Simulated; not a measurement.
Basis sets compared for Cu(IH)(CF3) (C4H4CuF3N2). The state is a singlet with charge 0. Geometry PBE-D4/def2-SVP. The program on 4 threads of Arm Neoverse V2 on a shared host; times are rough, and most runs start from earlier orbitals.

```xyz
14

C    -0.384    0.147   -0.038
C    -2.244    1.484    0.102
C    -2.592    0.371   -0.620
C     3.186   -1.222    0.340
Cu    1.369   -0.526    0.151
F     3.413   -1.905    1.520
F     4.169   -0.251    0.310
F     3.554   -2.114   -0.650
N    -0.910    1.316    0.437
N    -1.451   -0.411   -0.685
H    -0.353    1.978    0.978
H    -2.830    2.359    0.396
H    -3.542    0.086   -1.081
H    -1.384   -1.312   -1.160
```

No other spin state of charge 0 was run.

Binding counts from free atoms (C triplet, Cu doublet, F doublet, N quartet, H doublet) in the same basis, without a counterpoise term.

| level | functions | energy (Eh) | HOMO (eV) | LUMO (eV) | binding per atom (eV) | wall time |
| --- | --- | --- | --- | --- | --- | --- |
| PBE-D4/def2-SVP | 177 | -2202.9181 | -4.41 | -1.58 | 4.65 | 2.3 s |
| PBE0-D4/def2-SVP | 177 | -2202.9195 | -5.74 | -0.69 | 4.43 | 2.9 s |

Problem. Estimate the rows for PBE-D4/def2-TZVP (with forces), PBE0-D4/def2-TZVP.

Solution. 
```tsv
level	functions	energy (Eh)	HOMO (eV)	LUMO (eV)	binding per atom (eV)	wall time
PBE-D4/def2-TZVP (with forces)	348	-2203.8305	-4.84	-1.83	4.53	5.5 s
PBE0-D4/def2-TZVP	348	-2203.8179	-6.07	-0.89	4.34	9.5 s
```
